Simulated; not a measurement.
## C3H8AlFO: where a starting geometry ends

The starting geometry of this gas-phase singlet was optimised with GFN2-xTB.

```yaml
atoms:
  - { symbol: C, position_ang: [0.9484, 0.7967, -1.3270] }
  - { symbol: C, position_ang: [0.0159, -1.0316, -0.2752] }
  - { symbol: C, position_ang: [-2.3260, -1.1766, 1.8944] }
  - { symbol: Al, position_ang: [-1.4783, 0.1574, 0.6653] }
  - { symbol: F, position_ang: [-0.3489, 1.2075, 1.3198] }
  - { symbol: O, position_ang: [1.0595, -0.5001, -0.7540] }
  - { symbol: H, position_ang: [1.6143, 1.4595, -0.7715] }
  - { symbol: H, position_ang: [1.2812, 0.7339, -2.3640] }
  - { symbol: H, position_ang: [-0.0833, 1.1491, -1.2607] }
  - { symbol: H, position_ang: [0.2779, -2.0186, 0.1332] }
  - { symbol: H, position_ang: [-2.2798, 0.8590, -0.4589] }
  - { symbol: H, position_ang: [-1.6733, -1.9436, 2.3217] }
  - { symbol: H, position_ang: [-3.1360, -1.7022, 1.3824] }
  - { symbol: H, position_ang: [-2.7817, -0.6587, 2.7462] }
```

Question: Where would you expect an optimisation with B3LYP/def2-SVP to take it?

Answer: It keeps its bonds.

The energy falls by 0.43 eV over 36 steps:

```csv
step,E − E(last) (eV)
1,0.433
5,0.173
9,0.128
13,0.088
17,0.057
20,0.024
24,0.003
28,0.001
32,0.000
36,0.000
```

Final geometry (Å):

```yaml
atoms:
  - { symbol: C, position_ang: [1.1877, 0.7788, -1.1404] }
  - { symbol: C, position_ang: [-0.4440, -0.8909, -0.7122] }
  - { symbol: C, position_ang: [-1.9727, -1.1200, 2.1948] }
  - { symbol: Al, position_ang: [-1.6871, 0.0726, 0.6498] }
  - { symbol: F, position_ang: [-0.8905, 1.5540, 0.9823] }
  - { symbol: O, position_ang: [0.5579, -0.5081, -1.4052] }
  - { symbol: H, position_ang: [0.6508, 1.3000, -0.3354] }
  - { symbol: H, position_ang: [2.2311, 0.5632, -0.8748] }
  - { symbol: H, position_ang: [1.1549, 1.3369, -2.0853] }
  - { symbol: H, position_ang: [-0.7466, -1.8895, -1.0937] }
  - { symbol: H, position_ang: [-2.8318, 0.2103, -0.4875] }
  - { symbol: H, position_ang: [-1.0575, -1.2423, 2.7995] }
  - { symbol: H, position_ang: [-2.3142, -2.1268, 1.8961] }
  - { symbol: H, position_ang: [-2.7479, -0.7067, 2.8637] }
```

The end wasn't checked by frequencies. Run with an electronic-structure code, 94 s on 2 threads of Intel(R) Xeon(R) Platinum 8488C (Sapphire Rapids) (shared host).
